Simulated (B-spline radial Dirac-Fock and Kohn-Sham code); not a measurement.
# Atomic dubnium: differential elastic cross section for electrons at 56.8 keV

Calculated with a B-spline atomic structure program, using relativistic (Dirac) partial waves in the static field of the Dirac-Fock atom with Furness-McCarthy exchange, without polarisation or absorption potentials.

```
θ (°)  dσ/dΩ (a₀²/sr)  Sherman function
    5            6.40             0.001
   10           0.754             0.001
   15           0.208            -0.002
   20          0.0856            -0.008
   25          0.0418            -0.013
   30          0.0225            -0.009
   35          0.0132             0.009
   40         0.00822             0.041
   45         0.00542             0.085
   50         0.00376             0.133
   55         0.00274             0.176
   60         0.00208             0.200
   65         0.00165             0.195
   70         0.00136             0.157
   75         0.00115             0.087
   80         0.00101            -0.007
   85        0.000912            -0.116
   90        0.000840            -0.230
   95        0.000789            -0.337
  100        0.000754            -0.431
  105        0.000731            -0.506
  110        0.000717            -0.559
  115        0.000710            -0.591
  120        0.000708            -0.603
  125        0.000709            -0.597
  130        0.000714            -0.575
  135        0.000720            -0.542
  140        0.000728            -0.498
  145        0.000736            -0.447
  150        0.000744            -0.391
  155        0.000751            -0.331
  160        0.000758            -0.267
  165        0.000763            -0.202
  170        0.000767            -0.135
  175        0.000770            -0.068
```

The total elastic cross section is 1.51 a₀², the first transport cross section 0.0193 a₀² and the second, weighted with (3/2) sin²θ, 0.0366 a₀². The mean deflection is ⟨1 − cos θ⟩ = 0.0128, and 0.31 % of the collisions scatter beyond 90°.

On this grid of angles the cross section has a minimum near 120°.
